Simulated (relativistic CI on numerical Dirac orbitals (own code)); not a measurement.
Computed by Dirac-Coulomb-Breit CI, separate exchange-only KLI orbitals for each configuration, model QED (radiative potential, 1s self-energy scaled to tabulated hydrogen-like ionisation energies), unscaled Slater integrals (own radial code, finite nucleus).

The strongest absorption lines from the ground level of an ion, among the configurations computed and to levels below about 289 eV (vacuum wavelength in Å, gf): 61.586 (20), 61.719 (9.6), 62.089 (15), 63.496 (3.1), 63.602 (8.2), 63.860 (7.2), 64.002 (4.3), 64.632 (6.4).

Q: Which ion is it?
A. Cm19+
B. Rf27+
C. Fm23+
D. Fm21+

A: C. Fm23+ has 77 electrons and the ground level 5s2 5p6 5d9 2D_5/2; the strongest line goes to 5s2 5p6 5d8 6p 2F°_7/2. The pattern of lines fixes the number of electrons, and along that sequence the line energies rise steadily with the charge (about as its square where n changes within one kind of shell, about linearly where n is kept but much faster in heavy ions where fine structure, which grows about as Z⁴, sets the gap, and irregularly where shells cross), which fixes Z. Configurations outside the model, such as inner-shell arrays, can give stronger lines. At this charge energies of transitions that change n are usually good to better than 1 %, and those within a shell (Δn = 0) to a few per cent.

LS names give the leading component of a level, which can be under half, so a name can repeat, a term be missing and a line seem to break the LS rules.

Time and hardware: the calculation behind this took 2.1 s of wall time on one thread of Intel Xeon 6975P-C (Granite Rapids). The host was shared, so the time is rough.
